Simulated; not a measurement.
Relative stability

The two ends of one reaction step of CH₇FNSi, doublet (PBE0-D4/def2-TZVP).

A:

H1  (-1.217, -0.321, -1.287)
N2  (-0.275, -1.242, 0.984)
Si3  (1.309, -0.500, 1.103)
C4  (-1.134, 0.741, -1.522)
F5  (-0.636, 1.400, -0.411)
H6  (-0.834, -1.114, 1.830)
H7  (1.854, -0.304, -0.260)
H8  (1.336, 0.781, 1.859)
H9  (2.161, -1.494, 1.824)
H10  (-0.448, 0.894, -2.357)
H11  (-2.115, 1.158, -1.762)
(Å)

B:

| atom | x (Å) | y (Å) | z (Å) |
| --- | --- | --- | --- |
| H1 | -1.0209 | -0.1038 | 0.8452 |
| N2 | -0.3332 | -0.8424 | 0.8463 |
| Si3 | 1.3289 | -0.4172 | 1.0021 |
| C4 | -1.2812 | 0.9009 | -1.8839 |
| F5 | -1.5740 | 1.5423 | -0.7470 |
| H6 | -0.6772 | -1.6448 | 1.3497 |
| H7 | 1.6584 | 0.5583 | -0.0695 |
| H8 | 1.7281 | 0.1975 | 2.3032 |
| H9 | 2.1270 | -1.6588 | 0.8293 |
| H10 | -0.8511 | -0.0818 | -1.7445 |
| H11 | -1.1050 | 1.5499 | -2.7310 |

Basis: def2-TZVPP; cores frozen in the correlated methods; orbitals are unrestricted. B3LYP uses VWN-RPA correlation.

(1) Which structure is lower at CCSD(T), and by how much? (An estimate is asked for; the value comes from the calculation.)

T1 diagnostic: at most 0.013. ⟨S²⟩ of the unrestricted Hartree–Fock references: 0.76 (a pure state has 0.75).

Answers

(1) The calculation gives: B, by 8.31 kcal/mol (electronic energy, against the other). By their contacts, A is a complex of SiNH₄ ([NH][SiH3]) + CH₃F ([CH3][F]) and B is a complex of SiNH₅ ([NH2][SiH3]) + CH₂F ([CH2][F]).

All methods give the same order:

| method | E(B) − E(A) (kcal/mol) |
| --- | --- |
| SPW92 | -12.63 |
| PBE-D4 | -9.08 |
| BLYP-D4 | -7.40 |
| r2SCAN-D4 | -8.86 |
| B97M-V | -6.27 |
| PBE0-D4 | -9.19 |
| B3LYP-D4 | -7.87 |
| r2SCAN0-D4 | -9.03 |
| BHLYP-D4 | -6.99 |
| CAM-B3LYP-D4 | -9.08 |
| wB97X-V | -8.22 |
| wB97M-V | -8.71 |
| B2PLYP | -9.05 |
| PBE-QIDH | -10.09 |
| RPA on PBE | -6.57 |
| HF | -3.71 |
| MP2 | -11.94 |
| CCSD | -7.84 |
| CCSD(T) | -8.31 |

Labels in which every atom is bracketed show which atoms are joined, not bond orders.

For scale, one of the runs: CCSD(T)/def2-TZVPP, 233 basis functions, launched by `dft run in.yaml --threads 8 --pin off --events-out ev --progress --plain --max-ram 19148MiB`. The run took 3.5 min on 8 CPU threads of an Arm Neoverse V2 (shared host), with 11 GiB of host memory at its peak.
